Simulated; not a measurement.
Reactions of FH₃OSeSi (`O[SiH](F)[SeH]`).

Isolated molecules relaxed with PBE0-D4/def2-TZVP; ΔE leaves out vibrations. CCSD(T)/CBS adds triple-zeta CCSD(T) − MP2 to the extrapolated MP2 energy (def2 sets, frozen cores). This one scheme is used for every species. Functionals use def2-TZVPP. Elements past krypton have def2 core potentials. For Br, Ge, In, Se, Sn outer-core shells are correlated without core-valence functions, which leaves a few kJ/mol of doubt a bond. Scalar relativity is left out up to krypton. Each species was taken in one conformer, which may not be the lowest.

| reaction | ωB97M-V (kJ/mol) | ωB97X-V (kJ/mol) | CCSD/CBS(def2) (kJ/mol) | CCSD(T)/CBS(def2) (kJ/mol) |
| --- | --- | --- | --- | --- |
| `O[SiH](F)[SeH]` + `[Cl][InH][Cl]` → `[Cl][In]([Cl])[SeH]` + `O[SiH2]F` | -31 | -32 | -40 | -40 |
| `O[SiH](F)[SeH]` + `BC([SiH3])[SiH2]F` → `O[SiH]([SiH3])[SeH]` + `BC(F)[SiH2]F` | 292 | 281 | 299 | 298 |
| `O[SiH](F)[SeH]` + `CN[SiH2]O` → `CN([SiH2]O)[SiH](O)F` + H₂Se | -15 | -13 | -13 | -13 |
| `O[SiH](F)[SeH]` + `N[Si]Br` → `N[SiH](F)[SeH]` + `O[Si]Br` | 14 | 15 | 16 | 16 |
| `O[SiH](F)[SeH]` + `CBF` → `CB(F)[SeH]` + `O[SiH2]F` | 1 | 0 | 0 | -1 |
| `O[SiH](F)[SeH]` + `[OH][SnH3]` → `[OH][SnH2][SeH]` + `O[SiH2]F` | -16 | -17 | -24 | -24 |
| `O[SiH](F)[SeH]` + `[NH2][GeH2][OH]` → `[OH][GeH2][NH][SiH](O)F` + H₂Se | -37 | -36 | -35 | -35 |
| `O[SiH](F)[SeH]` + `N[SiH2]F` → `O[SiH](F)N[SiH2]F` + H₂Se | -11 | -10 | -12 | -11 |
| `O[SiH](F)[SeH]` + `C=[CH][GeH3]` → `C=[C]([GeH3])[SeH]` + `O[SiH2]F` | 105 | 102 | 103 | 100 |
| `O[SiH](F)[SeH]` + `[Cl][GeH3]` → `[Cl][GeH2][SeH]` + `O[SiH2]F` | 15 | 14 | 12 | 13 |

Largest T1 diagnostic: 0.014, for `[OH][SnH3]`.

Wall times of runs on species here (3 to 15 atoms): PBE0-D4/def2-TZVPP single point (25 runs), 0.56 to 9.6 s each on 2 to 4 threads, plus one NVIDIA H100 GPU for 3 of the runs; PBE0-D4/def2-TZVP vibrational analysis (20 runs), 4.5 s to 2.9 min each on 2 to 4 threads. They ran on various AMD EPYC, Arm Neoverse and Intel Xeon processors (where recorded). Some hosts and some GPUs were shared with other jobs. The program was a development build.
